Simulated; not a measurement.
Reaction (substitution at a C–C bond): `CCCCCSC` + NH₃ → `CSCCN` + `CCC`

Program: an electronic-structure code. Geometries: PBE0-D4/def2-TZVP. ΔE: electronic, gas phase. CCSD(T)/CBS adds triple-zeta CCSD(T) − MP2 to the extrapolated MP2 energy (def2 sets, frozen cores). This one scheme is used for every species. DFT in def2-TZVPP. Each species was taken in one conformer, which may not be the lowest.

| species | r2SCAN0 energy (Eh) |
| --- | --- |
| `CCCCCSC` | -635.16492 |
| NH₃ | -56.54138 |
| `CSCCN` | -572.60138 |
| `CCC` | -119.09577 |

(1) Work out ΔE.

Largest T1 diagnostic among the species: 0.010.

Results:

(1) ΔE = (-572.60138) + (-119.09577) − (-635.16492) − (-56.54138) = 0.00915 Eh = +24.0 kJ/mol. CCSD(T)/CBS gives +31.9 kJ/mol.

At CCSD(T), def2-SVP lies −9.5 kJ/mol from the extrapolated value and def2-TZVPP −1.7 kJ/mol. The D4 term adds +8.0 kJ/mol with B3LYP and +5.2 kJ/mol with PBE0; it sums over pairs of atoms, weighted by their polarisabilities, and B3LYP, whose exchange is more repulsive, gets the larger term. Leaving LDA and LC-ωPBE aside and taking each functional with its dispersion term where it has one, the values, not all of them listed here, spread over 5.2 kJ/mol, from B2PLYP to ωB97M-V. LDA lies +5.8 kJ/mol from PBE without D4.

B3LYP here is the variant with VWN-RPA as its local correlation; programs differ in this.

Wall times of runs on species here (4 to 21 atoms): PBE0-D4/def2-TZVPP single point (4 runs), 0.46 to 9.5 s each on 2 to 4 threads, plus one NVIDIA H100 GPU for one of the runs; PBE0-D4/def2-TZVP vibrational analysis (3 runs), 7.5 s to 3.2 min each on 2 to 4 threads. They ran on AMD EPYC 7R13 or Arm Neoverse V2 (where recorded). Some hosts and some GPUs were shared, and the program was a development build.
